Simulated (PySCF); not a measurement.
# Spin-rotation constants: `CC(C)[S@@](=O)[C@H](F)C=O`, C5H9FO2S

Molfile (atoms numbered from 1):
```
C5H9FO2S
     RDKit          3D

 18 17  0  0  0  0  0  0  0  0999 V2000
    0.3319   -1.2996   -1.6879 C   0  0  0  0  0  0  0  0  0  0  0  0
    0.4875   -0.4534   -0.4391 C   0  0  0  0  0  0  0  0  0  0  0  0
    1.9041    0.0469   -0.2323 C   0  0  0  0  0  0  0  0  0  0  0  0
   -0.5857    1.0560   -0.6853 S   0  0  0  0  0  4  0  0  0  0  0  0
   -1.8481    0.6026   -1.2544 O   0  0  0  0  0  0  0  0  0  0  0  0
   -1.0149    1.4028    1.1641 C   0  0  2  0  0  0  0  0  0  0  0  0
    0.1421    1.7452    1.7956 F   0  0  0  0  0  0  0  0  0  0  0  0
   -1.6789    0.1943    1.7225 C   0  0  0  0  0  0  0  0  0  0  0  0
   -1.1698   -0.6000    2.4633 O   0  0  0  0  0  0  0  0  0  0  0  0
   -0.7209   -1.5044   -1.8710 H   0  0  0  0  0  0  0  0  0  0  0  0
    0.8555   -2.2461   -1.5716 H   0  0  0  0  0  0  0  0  0  0  0  0
    0.7375   -0.7811   -2.5547 H   0  0  0  0  0  0  0  0  0  0  0  0
    0.1339   -1.0015    0.4341 H   0  0  0  0  0  0  0  0  0  0  0  0
    2.2117    0.6692   -1.0704 H   0  0  0  0  0  0  0  0  0  0  0  0
    1.9866    0.6274    0.6822 H   0  0  0  0  0  0  0  0  0  0  0  0
    2.5899   -0.7947   -0.1608 H   0  0  0  0  0  0  0  0  0  0  0  0
   -1.6730    2.2756    1.1355 H   0  0  0  0  0  0  0  0  0  0  0  0
   -2.6982    0.0671    1.3169 H   0  0  0  0  0  0  0  0  0  0  0  0
  1  2  1  0
  2  3  1  0
  4  2  1  1
  4  5  2  0
  4  6  1  0
  6  7  1  0
  6  8  1  0
  8  9  2  0
  1 10  1  0
  1 11  1  0
  1 12  1  0
  2 13  1  0
  3 14  1  0
  3 15  1  0
  3 16  1  0
  6 17  1  6
  8 18  1  0
M  END
```

The calculation used GIAO KT3/pcSseg-1 magnetisability, rotational g tensor and spin-rotation constants, non-relativistic, gas phase (PySCF 2.14.0). Geometry: GFN2-xTB.

Give the nuclear spin-rotation constants along the inertial axes (H = +C I·J) beside the isotropic shieldings.

Rotational constants 1.7359, 1.1085, 1.0082 GHz. A star marks the isotopologue with that one atom substituted, in its own axes.
| atom | isotope | Caa (kHz) | Cbb (kHz) | Ccc (kHz) | mean (kHz) | σ (ppm) |
| --- | --- | --- | --- | --- | --- | --- |
| F7 | 19F | 0.415 | 0.871 | 0.722 | 0.669 | 371.4 |
| H10 | 1H | -0.167 | -0.011 | -0.078 | -0.085 | 29.8 |
| H11 | 1H | -0.162 | -0.062 | -0.048 | -0.091 | 30.4 |
| H12 | 1H | -0.056 | -0.136 | -0.053 | -0.082 | 31.1 |
| H13 | 1H | -0.074 | -0.117 | -0.017 | -0.069 | 28.5 |
| H14 | 1H | -0.104 | -0.114 | -0.042 | -0.087 | 30.9 |
| H15 | 1H | -0.025 | -0.090 | -0.100 | -0.072 | 30.4 |
| H16 | 1H | -0.163 | -0.032 | -0.074 | -0.090 | 30.4 |
| H17 | 1H | -0.096 | -0.045 | -0.029 | -0.057 | 25.6 |
| H18 | 1H | -0.144 | 0.104 | -0.058 | -0.033 | 21.8 |
| C1 | 13C* | 0.238 | 0.161 | 0.149 | 0.183 | 167.7 |
| C2 | 13C* | 0.388 | 0.194 | 0.210 | 0.264 | 129.1 |
| C3 | 13C* | 0.266 | 0.157 | 0.147 | 0.190 | 165.7 |
| S4 | 33S* | 0.803 | 0.498 | 0.440 | 0.581 | 87.7 |
| O5 | 17O* | 0.029 | -0.347 | -0.107 | -0.142 | 235.2 |
| C6 | 13C* | 0.483 | 0.260 | 0.298 | 0.347 | 83.9 |
| C8 | 13C* | 0.430 | 0.552 | 0.485 | 0.489 | -8.2 |
| O9 | 17O* | -0.093 | -1.057 | -0.814 | -0.655 | -343.9 |

For the geometry as given, no vibrational averaging.

The PySCF run behind this (18 atoms in its input) took 2 min on one thread of Arm Neoverse N1, with a peak memory of 0.7 GiB. The host was shared, so the time is rough.
